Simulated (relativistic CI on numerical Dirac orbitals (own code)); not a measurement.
**Radial parameters of Md91+**

Method of calculation: Dirac-Coulomb-Breit CI, KLI orbitals optimised for each configuration, model QED (radiative potential, 1s self-energy scaled to tabulated hydrogen-like ionisation energies), unscaled Slater integrals (own radial code, finite nucleus).

Slater integrals F^k, G^k are unscaled and averaged over j, outside the closed core 1s2; ζ comes from projecting the Hamiltonian with its Breit term on Σ l·s of the shell.

- 2s2 2p5 3s: ζ(2p) = 3.3736e+07, G^1(2p,3s) = 233810 cm⁻¹; <r>(2p) = 0.04543, <r^2>(2p) = 0.002574, <r>(3s) = 0.1177, <r^2>(3s) = 0.01599 (bohr units).
- 2s2 2p5 3p: ζ(2p) = 3.374e+07, F^2(2p,3p) = 586140, G^0(2p,3p) = 256140, G^2(2p,3p) = 262190, ζ(3p) = 9.5422e+06 cm⁻¹; <r>(2p) = 0.04545, <r^2>(2p) = 0.002575, <r>(3p) = 0.1196, <r^2>(3p) = 0.01675 (bohr units).
- 2s2 2p5 3d: ζ(2p) = 3.3768e+07, F^2(2p,3d) = 706980, G^1(2p,3d) = 648500, G^3(2p,3d) = 373760, ζ(3d) = 1.1773e+06 cm⁻¹; <r>(2p) = 0.04544, <r^2>(2p) = 0.002575, <r>(3d) = 0.1081, <r^2>(3d) = 0.01348 (bohr units).

Averages of the first 10 configurations, taken without configuration mixing, which lowers the lowest level and can move excited configurations by several eV; other configurations of the list can lie among them:

| Configuration | Parity | States | Average energy above the lowest level (eV) |
| --- | --- | --- | --- |
| 2s2 2p6 | even | 1 | 2.1 |
| 2s2 2p5 3s | odd | 12 | 17397.7 |
| 2s2 2p5 3p | even | 36 | 18830.6 |
| 2s2 2p5 3d | odd | 60 | 19884.9 |
| 2s 2p6 3s | even | 4 | 22403.5 |
| 2s 2p6 3p | odd | 12 | 23825.4 |
| 2s2 2p5 4s | odd | 12 | 24655.2 |
| 2s 2p6 3d | even | 20 | 24880.5 |
| 2s2 2p5 4p | even | 36 | 25240.7 |
| 2s2 2p5 4d | odd | 60 | 25669.8 |

The run behind this took 1.4 s on one thread (processor not recorded).
